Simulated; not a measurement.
Al(F)(Me)(NCO) (C2H3AlFNO), SMILES [Al]([N]=C=O)([CH3])[F]. Atoms are numbered in the order given.

```xyz
9

Al    -0.7418     0.4455    -0.2193
F     -2.1810    -0.3052     0.1450
C     -0.7148     2.1418    -1.1330
H      0.2950     2.4202    -1.4728
H     -1.0746     2.9467    -0.4691
H     -1.3850     2.1395    -2.0085
N      0.7215    -0.4128     0.2983
C      1.6929    -1.0241     0.6668
O      2.6434    -1.6123     1.0215
```

The structure is a stationary point at r2SCAN-D4/def2-SVP. The structure was generated by enumeration; whether it is a known compound was not checked. Other conformers were not sampled.

Two levels are set side by side: PBE-D3(BJ)/def2-SVP and r2SCAN-D4/def2-SVP. Each level has its own optimised geometry; the coordinates shown are those of the second. Differences are taken from unrounded values.

```csv
quantity,r2SCAN-D4
mean bond length (Å),1.381
bond Al1–F2 (Å),1.664
bond Al1–C3 (Å),1.927
bond Al1–N7 (Å),1.774
bond N7–C8 (Å),1.205
bond C8–O9 (Å),1.173
bond C3–H4 (Å),1.101
bond C3–H5 (Å),1.104
bond C3–H6 (Å),1.103
```

Q: What does PBE-D3(BJ) give, and how far is it from r2SCAN-D4? (The exact figures need the calculation; the answer reports its results.)

A: 
| quantity | PBE-D3(BJ) | PBE-D3(BJ) minus r2SCAN-D4 |
|---|---|---|
| mean bond length (Å) | 1.390 | 0.009 |
| bond Al1–F2 (Å) | 1.677 | 0.013 |
| bond Al1–C3 (Å) | 1.938 | 0.011 |
| bond Al1–N7 (Å) | 1.783 | 0.009 |
| bond N7–C8 (Å) | 1.213 | 0.008 |
| bond C8–O9 (Å) | 1.182 | 0.009 |
| bond C3–H4 (Å) | 1.108 | 0.007 |
| bond C3–H5 (Å) | 1.110 | 0.006 |
| bond C3–H6 (Å) | 1.110 | 0.007 |

On these quantities the two levels nearly agree.
